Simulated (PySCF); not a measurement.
Species: C6H11ClO.
SMILES with atom numbers: `[CH3:1][C@@H:2]1[CH2:3][CH2:4][C@H:5]([CH2:6][Cl:7])[O:8]1` (hydrogens: H9, H10, H11 on C1; H12 on C2; H13, H14 on C3; H15, H16 on C4; H17 on C5; H18, H19 on C6)

Computed with PySCF at CAM-B3LYP/def2-SVPD, non-relativistic, on one gas-phase PBE0-D3(BJ)/def2-SVP geometry that isn't relaxed in the solvent. The solvent is an IEF-PCM continuum (cavity from Bondi-type radii × 1.2). Specific hydrogen bonds and non-electrostatic terms are outside this model.

Gas phase at CAM-B3LYP/def2-SVPD: HOMO -8.91 eV, LUMO 1.24 eV, dipole 2.26 D.

**Question.** What does the continuum do to the energy, the frontier levels and the dipole at CAM-B3LYP/def2-SVPD in dichloromethane and acetonitrile?

**Answer.** 
```csv
solvent,ε,E(solvent) − E(gas) (kJ/mol),polarisation term (kJ/mol),distortion of the solute (kJ/mol),HOMO (eV),LUMO (eV),dipole (D)
dichloromethane,8.93,-16.53,-18.45,1.92,-8.83,1.40,2.79
acetonitrile,35.69,-19.10,-21.72,2.62,-8.83,1.39,2.87
```

The polarisation term is half the interaction of the solute with the surface charges that it induces; the rest is the cost of distorting the solute's density. The sum is the electrostatic part of solvation alone. The atom shares or the degeneracy of the LUMO differ from the gas phase in dichloromethane and acetonitrile, so that column needn't follow one orbital. From dichloromethane to acetonitrile the lowering changes by a factor 1.16, Onsager's factor (ε − 1)/(2ε + 1) by 1.14 and ε itself by 4.0.

**Question.** Which radius a makes the point-dipole formula ΔE = −[(ε − 1)/(2ε + 1)]·μ²/a³ give the value in acetonitrile, with the gas-phase dipole?

**Answer.** μ = 0.887 au and |ΔE| = 0.00728 Eh give a = 1.97 Å; the farthest nucleus lies 3.60 Å from the centroid of the nuclei, so such a sphere wouldn't even hold the nuclei. The formula assumes a rigid point dipole at the centre of a sphere.

**Question.** How does the static polarisability (CAM-B3LYP/def2-SVPD, frozen core, with the continuum's full static response) change?

**Answer.** 
```json
{"medium": "gas", "isotropic (au)": "87.4", "principal values (au)": "75.8, 81.8, 104.6", "⟨r²⟩ of the electrons (bohr²)": "1422.8"}
{"medium": "dichloromethane", "isotropic (au)": "112.6", "principal values (au)": "101.9, 107.0, 128.8", "⟨r²⟩ of the electrons (bohr²)": "1423.1"}
{"medium": "acetonitrile", "isotropic (au)": "117.6", "principal values (au)": "107.9, 112.2, 132.8", "⟨r²⟩ of the electrons (bohr²)": "1423.2"}
```

The isotropic value in acetonitrile is 1.35 times the gas-phase one; no cavity-field correction is applied. ⟨r²⟩ is taken about the centre of nuclear charge.

Cost: 3 timed runs behind this (TDDFT CAM-B3LYP/def2-SVPD; inputs of 19 atoms) took 53 to 69 s of wall time each, on one thread of AMD EPYC 7B13. The hosts were shared with other jobs, which can slow a run.
